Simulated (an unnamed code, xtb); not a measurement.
PBE against PBE0 for C2H7ClSi (SMILES CC[SiH2]Cl), multiplicity 1. Each level is taken at its own relaxed geometries (xtb for GFN2-xTB; the unnamed code for the rest; where no basis is named, def2-TZVP; DFT functionals carry a dispersion term only where D3 is named).

The structure compared is the lowest at PBE0 among those that both levels reach and that pass the checks made (modes over 15 cm⁻¹, clear bonding, no singlet with degenerate open orbitals and, where defined, T1 under 0.022 for singlets or 0.03 for open shells and <S²> within 0.1 of the pure value). Its geometry at PBE0:

```xyz
11

C      1.3859     0.1590     0.3127
C      0.2566    -0.4791    -0.4906
Si    -1.4404     0.1938    -0.1102
Cl    -1.9063    -0.1416     1.8732
H      2.3553    -0.2647     0.0397
H      1.4378     1.2374     0.1424
H      1.2464     0.0028     1.3847
H      0.2327    -1.5627    -0.3336
H      0.4156    -0.3323    -1.5664
H     -1.4996     1.6616    -0.3257
H     -2.4840    -0.4743    -0.9264
```
Charge 0, spin multiplicity 1.

| quantity | GFN2-xTB | PBE | PBE0 | PBE − PBE0 |
|---|---|---|---|---|
| CC[SiH2]Cl (Cs) above CC[SiH2]Cl (C1) [another conformation, C–C–Si–Cl torsions 180° against 61°] (kcal/mol) | -0.4 | 0.1 | 0.1 | 0.0 |
| mean Cl–Si bond (Å) | 2.018 | 2.080 | 2.065 | +0.016 |
| mean C–C bond (Å) | 1.527 | 1.535 | 1.526 | +0.009 |
| mean C–H bond (Å) | 1.090 | 1.101 | 1.094 | +0.007 |
| mean C–Si bond (Å) | 1.904 | 1.877 | 1.865 | +0.012 |
| mean Si–H bond (Å) | 1.462 | 1.494 | 1.484 | +0.010 |
| highest mode (cm⁻¹) | 3036 | 3044 | 3126 | -83 |
| harmonic zero-point energy (kcal/mol) | 51.86 | 51.26 | 52.83 | -1.57 |

Energy differences are electronic, without zero-point terms. The ab initio and DFT runs are restricted. Only some starts were tried; other isomers or loose complexes may lie lower. Modes are matched by rank, not by symmetry. 

PBE0 is itself an approximate functional, so these are differences between two approximations. Differences are taken before rounding.
Bonds are judged by distance (1.2 times the sum of covalent radii, 1.32 for bridging hydrogen, 1.5 where pieces are held stiffly; atoms across a flat four-ring of two O, N, S or halogen bridges, and doubly bridged s-block atoms, are not joined).
